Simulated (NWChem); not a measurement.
Species: C3H2F2O2; SMILES C=C1OC(F)(F)O1

```xyz
9

C      0.0000     0.0000     2.4785
C      0.0000     0.0000     1.1601
O      1.0095     0.0000     0.2255
C      0.0000     0.0000    -0.7281
F      0.0000     1.0654    -1.5000
F      0.0000    -1.0654    -1.5000
O     -1.0095     0.0000     0.2255
H      0.9465     0.0000     3.0162
H     -0.9465     0.0000     3.0162
```
Atoms are numbered in this order, from 1.

Coordinates come from a PBE0/def2-SVP optimisation.

Q: Give the principal values of the shielding tensors (ppm) of C1, C2, O3, C4, F5 from PBE/pcSseg-1, GIAO (NWChem), with their diamagnetic and paramagnetic parts as GIAO splits them.

A: 
```tsv
atom	σ11	σ22	σ33	isotropic	diamagnetic	paramagnetic
C1	52.7	140.4	166.6	119.9	255.7	-135.8
C2	-80.3	55.6	79.1	18.1	254.8	-236.7
O3	89.6	108.1	125.9	107.9	393.3	-285.5
C4	32.9	33.7	80.0	48.8	243.8	-194.9
F5	187.2	203.8	315.8	235.6	474.6	-239.0
```
